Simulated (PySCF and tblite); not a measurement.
4 constitutional isomers of C6H11Br:

```
isomer                                               SMILES
     A    [Br:1][CH2:2][CH2:3][CH:4]1[CH2:5][CH2:6][CH2:7]1
     B    [Br:1][CH2:2][CH:3]1[CH2:4][CH2:5][CH2:6][CH2:7]1
     C  [CH3:1][C@H:2]([Br:3])[CH:4]1[CH2:5][CH2:6][CH2:7]1
     D    [Br:1][CH:2]1[CH2:3][CH2:4][CH2:5][CH2:6][CH2:7]1
```

Computed spectrum of one of them (conformer average at 298.15 K; GFN2-xTB geometries, energies B97-D/def2-SVP (IEF-PCM, tetrahydrofuran) (D3(BJ) added where defined), GIAO shieldings X3LYP/pcSseg-1 (IEF-PCM, tetrahydrofuran), fitting basis def2-universal-jkfit; references on GFN2-xTB geometries), in ppm: ¹H (against TMS): 3.85 (2H), 2.21 (1H), 1.81 (2H), 1.78 (2H), 1.74 (2H), 1.49 (2H). ¹³C (against TMS): 55.3 (1C), 50.0 (1C), 36.0 (2C), 29.1 (2C). Of the H, only those on carbon are given.

(1) Which isomer is it?

Spin–orbit effects of the heavy atoms on shieldings are missing. At a carbon that bears Br the missing effect is some 10 ppm, beside I tens of ppm. Shifts are unscaled: against experiment ¹³C can be off by 15 ppm or more and ¹H by 0.8 ppm. GFN2-xTB leaves a saturated small ring flat here that puckers in reality. At least one structure keeps an imaginary mode at the tight-binding level.

Results:

(1) B. Signals are matched in order of shift, without assignment. After a common offset of computed carbon shifts, the largest errors are A 5.8 ppm (at 29.1), B 1.3 ppm (at 50.0), C 22.6 ppm (at 55.3), D 13.2 ppm (at 55.3). Assigned: ¹H (against TMS): 3.85 (H2, 2H), 2.21 (H3, 1H), 1.81 (H4a/H7a, 2H), 1.78 (H5a/H6a, 2H), 1.74 (H5b/H6b, 2H), 1.49 (H4b/H7b, 2H). ¹³C (against TMS): 55.3 (C2), 50.0 (C3), 36.0 (C4/C7), 29.1 (C5/C6). For comparison, at another level (GFN2-xTB geometries, energies PBE0/pcSseg-1 (IEF-PCM, chloroform) (D3(BJ) added where defined), GIAO shieldings PBE0/pcSseg-1 (IEF-PCM, chloroform)) the isomers give: A: ¹H (against TMS): 3.63 (H2, 2H), 2.59 (H4, 1H), 2.17 (H5a/H7a, 2H), 2.03 (H6a, 1H), 1.85 (H6b, 1H), 1.84 (H3, 2H), 1.71 (H5b/H7b, 2H). ¹³C (against TMS): 47.0 (C3), 46.4 (C2), 34.2 (C4), 28.0 (C5/C7), 17.5 (C6). B: ¹H (against TMS): 3.84 (H2, 2H), 2.23 (H3, 1H), 1.78 (H4a/H7a, 2H), 1.77 (H5a/H6a, 2H), 1.72 (H5b/H6b, 2H), 1.55 (H4b/H7b, 2H). ¹³C (against TMS): 53.6 (C2), 47.2 (C3), 34.5 (C4/C7), 28.2 (C5/C6). C: ¹H (against TMS): 4.25 (H2, 1H), 2.60 (H4, 1H), 2.21 (H5a, 1H), 2.18 (H7a, 1H), 2.01 (H5b, 1H), 1.94 (H6a, 1H), 1.87 (H7b, 1H), 1.76 (H6b, 1H), 1.57 (H1, 3H). ¹³C (against TMS): 74.5 (C2), 45.0 (C4), 27.3 (C5), 26.8 (C7), 26.1 (C1), 15.5 (C6). D: ¹H (against TMS): 4.49 (H2, 1H), 2.13 (H3a/H7a, 2H), 1.98 (H4a/H6a, 2H), 1.89 (H3b/H7b, 2H), 1.46 (H5a, 1H), 1.46 (H4b/H6b, 2H), 1.45 (H5b, 1H). ¹³C (against TMS): 69.5 (C2), 41.9 (C3/C7), 29.8 (C5), 29.2 (C4/C6).

Run time: the run behind this (18 atoms in its input) took 13 min on one thread of Arm Neoverse V2, with a peak memory of 1.2 GiB. The host was shared, so the time is rough.
